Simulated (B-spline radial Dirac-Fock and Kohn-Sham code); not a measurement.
Form factor and incoherent scattering function of No⁵⁸⁺

System: the No⁵⁸⁺ ion, configuration [Kr] 4d8.

Input file task.json (cfg lists n, l and occupation; rrms is the nuclear radius in fm):

```json
{"items": [{
  "Z": 102,
  "q": 58,
  "cfg": [[1, 0, 2], [2, 0, 2], [2, 1, 6], [3, 0, 2], [3, 1, 6], [3, 2, 10], [4, 0, 2], [4, 1, 6], [4, 2, 8]],
  "A": 259,
  "rrms": 5.8989,
  "do": ["scatter"],
  "s": [0.0, 0.1, 0.12, 0.14, 0.16, 0.19, 0.22, 0.25, 0.3, 0.35, 0.41, 0.48, 0.56, 0.65, 0.76, 0.89, 1.04, 1.21, 1.42, 1.66, 1.94, 2.27, 2.65],
  "pz": [0, 0.1, 0.2, 0.3, 0.4, 0.5, 0.6, 0.8, 1.0, 1.2, 1.4, 1.6, 1.8, 2.0, 2.5, 3.0, 4.0, 5.0, 7.0, 10.0, 15.0, 20.0, 30.0, 40.0, 60.0, 100.0],
  "hv_scatter": [1000, 2000, 5000, 10000, 20000, 30000, 200000, 1000000]
}]}
```

Launch: `python xray_run.py task.json out`

Model: configuration-average Dirac-Fock orbitals. Program: a radial B-spline solver. f₀ is the Fourier transform of the spherical electron density, S the Waller-Hartree incoherent function, and s = sin θ/λ.

| s (Å⁻¹) | f₀ | S |
| --- | --- | --- |
| 0 | 44.000 | 0.000 |
| 0.1 | 43.878 | 0.103 |
| 0.12 | 43.825 | 0.148 |
| 0.14 | 43.762 | 0.201 |
| 0.16 | 43.689 | 0.261 |
| 0.19 | 43.562 | 0.367 |
| 0.22 | 43.415 | 0.490 |
| 0.25 | 43.247 | 0.630 |
| 0.3 | 42.922 | 0.898 |
| 0.35 | 42.543 | 1.209 |
| 0.41 | 42.021 | 1.633 |
| 0.48 | 41.324 | 2.190 |
| 0.56 | 40.422 | 2.899 |
| 0.65 | 39.291 | 3.769 |
| 0.76 | 37.770 | 4.908 |
| 0.89 | 35.829 | 6.315 |
| 1.04 | 33.478 | 7.960 |
| 1.21 | 30.788 | 9.791 |
| 1.42 | 27.594 | 11.947 |
| 1.66 | 24.311 | 14.244 |
| 1.94 | 21.129 | 16.714 |
| 2.27 | 18.277 | 19.361 |
| 2.65 | 15.940 | 22.036 |

f₀ starts at the number of electrons, 44, and has fallen to half at s ≈ 1.86 Å⁻¹. The sum of ⟨r²⟩ over the electrons is 1.658 bohr².

Values without a named source are computed, but for edge energies of neutral atoms, which are taken from tables.
